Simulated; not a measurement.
Harmonic frequencies (cm⁻¹) at PBE0-D4/def2-TZVP from the program: 67, 114, 203, 310, 341, 366, 473, 488, 515, 551, 601, 652, 696, 792, 846, 915, 930, 964, 1015, 1279, 1402, 1586, 1619, 2122, 2192, 3583, 3605, 3674, 3718, 3922.

Each molecule was computed in one conformer, which needn't be the lowest.

Problem. Which molecule is it?
A. `N[SiH2]B(N)O`
B. `B[O][Ga]([Cl])[O][SiH3]`
C. `NB(N)O[SiH3]`
D. `[CH3][GaH][B]1CS1`

Solution. A.

Wall times of runs on species here: PBE0-D4/def2-TZVP vibrational analysis (4 runs), 68 s to 2.5 min each. They ran on 2 to 4 threads of various AMD EPYC, Arm Neoverse and Intel Xeon processors, plus one NVIDIA H100 GPU for one of the runs. Shared hosts and GPUs; development build.
